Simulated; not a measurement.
Reactions of CH7NOSSi (`CS[SiH](N)O`).

Gas-phase electronic energies from the program, PBE0-D4/def2-TZVP geometries. CCSD(T)/CBS is the MP2 limit (def2-TZVPP, def2-QZVPP) plus CCSD(T) − MP2 in def2-TZVPP, frozen cores. This one scheme is used for every species. DFT in def2-TZVPP. Elements past krypton have def2 core potentials. For Br, In outer-core shells are correlated without core-valence functions, which leaves a few kJ/mol of doubt a bond. Scalar relativity is left out up to krypton. Each species was taken in one conformer, which may not be the lowest.

| reaction | CCSD/CBS(def2) (eV) | HF/CBS(def2) (eV) | ωB97X-V (eV) | PBE-D4 (eV) | CCSD(T)/CBS(def2) (eV) |
| --- | --- | --- | --- | --- | --- |
| `CS[SiH](N)O` + `BrBBr` → `CS[SiH2]O` + `NB(Br)Br` | -0.62 | -0.63 | -0.67 | -0.70 | -0.62 |
| `CS[SiH](N)O` → `NC(O)S[SiH3]` | 3.04 | 3.07 | 2.86 | 2.72 | 3.00 |
| `CS[SiH](N)O` + NH₃ → `N[SiH](N)O` + CH₃SH | -0.08 | -0.22 | -0.06 | 0.05 | -0.04 |
| `CS[SiH](N)O` + `N[Si@@H](F)S[Si@@H](N)F` → `N[Si@H](F)S[Si@@H](N)O` + `CS[SiH](N)F` | -0.08 | 0.02 | -0.10 | -0.18 | -0.11 |
| `CS[SiH](N)O` + propane → `C[SiH](N)O` + `CCSC` | 0.63 | 0.67 | 0.62 | 0.62 | 0.62 |
| `CS[SiH](N)O` + `[OH][In]([F])[F]` → `C[O][In]([F])[F]` + `N[SiH](O)S` | 0.51 | 0.37 | 0.48 | 0.51 | 0.52 |
| `CS[SiH](N)O` + H₂ → `CS[SiH2]O` + NH₃ | 0.43 | 0.32 | 0.44 | 0.42 | 0.46 |
| `CS[SiH](N)O` + H₂S → `CS[SiH](O)S` + NH₃ | 0.00 | 0.12 | -0.01 | -0.14 | -0.04 |
| `CS[SiH](N)O` → `OCN[SiH2]S` | 1.98 | 1.96 | 1.86 | 1.80 | 1.97 |
| `CS[SiH](N)O` + `[SiH3]S` → `N[SiH](O)S[SiH3]` + CH₃SH | -0.10 | -0.09 | -0.10 | -0.09 | -0.10 |

Largest T1 diagnostic: 0.018, for `[OH][In]([F])[F]`.

Wall times of runs on species here (2 to 14 atoms): PBE-D4/def2-TZVPP single point (23 runs), 0.1 to 17 s each on 2 to 4 threads, plus one NVIDIA H100 GPU for 2 of the runs; PBE0-D4/def2-TZVP vibrational analysis (17 runs), 0.15 s to 3.3 min each on 2 to 4 threads, plus one NVIDIA H100 GPU for one of the runs. They ran on various AMD EPYC, Arm Neoverse and Intel Xeon processors (where recorded). Some hosts and some GPUs were shared with other jobs. The program was a development build.
